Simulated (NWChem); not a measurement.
```csv
,SMILES,formula,geometry optimised at
A,[O+]#[C-]->[CuH],CHCuO,PBE0/def2-SVP
B,[NH2][Pb][Br],"PbNH2Br, singlet",PBE0/def2-SVP
C,[SiH3][Pb][Br],"PbSiH3Br, singlet",PBE0/def2-SVP
D,[SiH3][Si]S,"Si2H4S, singlet",PBE0/def2-SVP
```

Task: Rank by vertical ionisation energy (ΔSCF), lowest first, as NWChem gives it at PBE/def2-SVP; def2 core potentials past Kr. Flexible species stand in one conformer each, which need not be the lowest.

Result: C (8.10 eV), D (8.33 eV), B (8.71 eV), A (9.25 eV)
